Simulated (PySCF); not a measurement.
Computed with PBE-D3(BJ)/def2-TZVP // r2SCAN-D4/def2-SVP (PySCF 2.14.0). Isolated molecules, 0 K electronic values unless said otherwise. One relaxed conformer stands for a flexible species; it need not be the lowest. 

Reference species: [Hf(F)3(OCH3)] (neutral, multiplicity 1).

The HOMO is -7.51 eV, the charge on the central atom (Mulliken) is 1.47 e and the mean distance from the central atom to its bonded neighbours is 1.917 Å. The HOMO–LUMO gap comes out as 6.27 eV.

Changed species: [Hf(F)(OCH3)3] (3 of 4 F replaced by OCH3; the reference has 1 of 4 F replaced by OCH3).

Q: What does the change do to the HOMO, charge on the central atom (Mulliken), mean distance from the central atom to its bonded neighbours and HOMO–LUMO gap?

A: the HOMO rises by 1.19 eV, to -6.32 eV; the charge on the central atom (Mulliken) falls by 0.14 e, to 1.33 e; the mean distance from the central atom to its bonded neighbours goes up by 0.017 Å, to 1.934 Å; the HOMO–LUMO gap falls by 0.66 eV, to 5.61 eV.
